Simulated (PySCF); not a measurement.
F3Ge, charge +1, triplet, at a GFN2-xTB geometry of the parent state (a state made from the parent by changing its charge; the spin is typed, not shown lowest); SVWN5/STO-3G run with PySCF.

Input for PySCF:
```python
from pyscf import gto, scf, dft

mol = gto.Mole()
mol.atom = '''
    F    -1.06955497   -1.29731150    0.03732072
    Ge    0.00000000    0.00000000   -0.00000000
    F     1.65849644   -0.27790088   -0.02276996
    F    -0.58894146    1.57521237   -0.01455076
'''
mol.basis = 'sto-3g'
mol.charge = 1
mol.spin = 2
mol.verbose = 3
mol.build()

mf = dft.UKS(mol)
mf.xc = 'lda,vwn'
mf.kernel()
mf.analyze()
```

### Question
Write the output that PySCF gives for this input, abridged.

### Answer

```
SCF not converged.
SCF energy = -2342.55095626076 after 50 cycles  <S^2> = 2.0009864  2S+1 = 3.0006576
**** MO energy ****
                             alpha | beta                alpha | beta
MO #1   energy= -392.281645532869  | -392.280866056248  occ= 1 | 1
MO #2   energy= -47.7794773780737  | -47.7730650214726  occ= 1 | 1
MO #3   energy= -43.6530102154726  | -43.6469331880745  occ= 1 | 1
MO #4   energy= -43.6529630533366  | -43.6469061753488  occ= 1 | 1
MO #5   energy= -43.6425634363359  | -43.6390267177029  occ= 1 | 1
MO #6   energy= -24.151210132606   | -24.1406878658779  occ= 1 | 1
MO #7   energy= -24.1495498722982  | -24.1389078255658  occ= 1 | 1
MO #8   energy= -24.1479375954046  | -24.137338030973   occ= 1 | 1
MO #9   energy= -5.74454371472565  | -5.73054174207419  occ= 1 | 1
MO #10  energy= -4.03793067347585  | -4.02227836952863  occ= 1 | 1
MO #11  energy= -4.03791290631028  | -4.02223099857379  occ= 1 | 1
MO #12  energy= -4.01492999049898  | -4.00342026045931  occ= 1 | 1
MO #13  energy= -1.33007410703735  | -1.30157993425565  occ= 1 | 1
MO #14  energy= -1.31388633589917  | -1.28455260710549  occ= 1 | 1
MO #15  energy= -1.3127689479417   | -1.28322757538181  occ= 1 | 1
MO #16  energy= -0.703597629776894 | -0.678883234424961 occ= 1 | 1
MO #17  energy= -0.642092705719597 | -0.614016633416178 occ= 1 | 1
MO #18  energy= -0.638980236879255 | -0.613349244091326 occ= 1 | 1
MO #19  energy= -0.595584829753458 | -0.5706750706129   occ= 1 | 1
MO #20  energy= -0.593430545878439 | -0.570244657795872 occ= 1 | 1
MO #21  energy= -0.579586747172285 | -0.562576558385101 occ= 1 | 1
MO #22  energy= -0.578744454515212 | -0.562375171737028 occ= 1 | 1
MO #23  energy= -0.574743416670987 | -0.56229692908008  occ= 1 | 1
MO #24  energy= -0.574638397348218 | -0.5612819795411   occ= 1 | 1
MO #25  energy= -0.514730650273604 | -0.480816565745408 occ= 1 | 1
MO #26  energy= -0.503836684848348 | -0.479928714873419 occ= 1 | 1
MO #27  energy= -0.497844211378418 | -0.478862902517568 occ= 1 | 1
MO #28  energy= -0.4969032720075   | -0.469202023027367 occ= 1 | 1
MO #29  energy= -0.49583836315328  | -0.467357104946976 occ= 1 | 0
MO #30  energy= -0.317261235388682 | -0.284883611278979 occ= 1 | 0
MO #31  energy= -0.289039304191185 | -0.268914685170192 occ= 0 | 0
MO #32  energy= -0.075011294048402 | -0.0493230891841961 occ= 0 | 0
MO #33  energy= -0.0735958297190386 | -0.0484764112435336 occ= 0 | 0

To work with the spin densities directly, `use mulliken_meta_spin()` only printing them here.

 ** Mulliken spin pop alpha/beta on meta-lowdin orthogonal AOs **
 ** Mulliken Spin Density (per atom)  **
spin density of  0 F =      0.50079
spin density of  1 Ge =      0.58919
spin density of  2 F =      0.58613
spin density of  3 F =      0.32389
 ** Mulliken pop alpha/beta on meta-lowdin orthogonal AOs **
 ** Mulliken atomic charges   ( Nelec_alpha | Nelec_beta ) **
charge of  0F =      0.14360  (     4.67859      4.17780 )
charge of  1Ge =      0.65558  (    15.96681     15.37761 )
charge of  2F =      0.23269  (     4.67672      4.09059 )
charge of  3F =     -0.03188  (     4.67788      4.35400 )

WARN: System has nonzero charge 1; the dipole moment is origin-dependent.
Location of origin: [0. 0. 0.]

Dipole moment(X, Y, Z, Debye):  1.21143, -1.44303,  0.41993
```

The run did not converge; its last values are not results.
